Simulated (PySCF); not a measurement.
**Electron correlation in Ne³⁺ (neon, charge +3)**

[He] 2s2 2p3, high-spin 4S determinant. Computed with PySCF 2.14 in aug-cc-pwCVQZ (9s8p6d4f2g, 109 functions), with no relativity, point nucleus. Frozen: 1s2; 5 electrons correlated.

```csv
level,correlation energy (mhartree)
CCSD,-126.96
(T),-1.17
CCSD(T),-128.13
```

Diagnostics: T1 = 0.0022, D1 = 0.0060, largest double amplitude 0.022.

Cost of the coupled-cluster step: 19 s of wall time on 2 threads of Intel(R) Xeon(R) Platinum 8488C (shared host), for 5 correlated electrons.

Iterations:

```
CC2 = 0
CCSD nocc = (np.int64(4), np.int64(1)), nmo = (108, 108)
frozen orbitals [[0], [0]]
max_cycle = 100
direct = 0
conv_tol = 1e-08
conv_tol_normt = 1e-06
diis_space = 8
diis_start_cycle = 0
Init t2, MP2 energy = -0.115157950492377
Init E_corr(UCCSD) = -0.115157950492393
cycle = 1  E_corr(UCCSD) = -0.124734959638357  dE = -0.00957700915  norm(t1,t2) = 0.0156739
cycle = 2  E_corr(UCCSD) = -0.126396363278479  dE = -0.00166140364  norm(t1,t2) = 0.00441433
cycle = 3  E_corr(UCCSD) = -0.126980018590282  dE = -0.000583655312  norm(t1,t2) = 0.00147419
cycle = 4  E_corr(UCCSD) = -0.12695868141977  dE = 2.13371705e-05  norm(t1,t2) = 0.000146384
cycle = 5  E_corr(UCCSD) = -0.126960682942927  dE = -2.00152316e-06  norm(t1,t2) = 2.20433e-05
cycle = 6  E_corr(UCCSD) = -0.126960801067948  dE = -1.18125021e-07  norm(t1,t2) = 1.72618e-06
cycle = 7  E_corr(UCCSD) = -0.126960789751025  dE = 1.13169226e-08  norm(t1,t2) = 2.50758e-07
cycle = 8  E_corr(UCCSD) = -0.126960789444795  dE = 3.06230569e-10  norm(t1,t2) = 3.0929e-08
UCCSD converged
E(UCCSD) = -124.2327465110118  E_corr = -0.1269607894447949
UCCSD(T) correction = -0.00116998165090497
```
